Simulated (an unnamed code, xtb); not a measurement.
This singlet lies 0.35 eV below the relaxed triplet at the level frozen-core CCSD(T)/aug-cc-pVTZ // B3LYP-D3(BJ)/def2-SVPD (unnamed code).

Species: H3BFSi, SMILES `F[B-][SiH3]` (lower singlet) (charge -1, multiplicity 1).

**Question.** Give a relaxed geometry from GFN2-xTB (xtb).

**Answer.** the end point of this relaxation (outside a Z-matrix the atoms follow the SMILES, hydrogens last).
Bonded distances (Å): F1–B2 1.422, B2–Si3 1.915, Si3–H4 1.532, Si3–H5 1.544, Si3–H6 1.530. Angles (°): F1–B2–Si3 121.8, B2–Si3–H4 106.6, B2–Si3–H5 143.0, B2–Si3–H6 106.6, H4–Si3–H5 96.0, H4–Si3–H6 102.9, H5–Si3–H6 96.0.
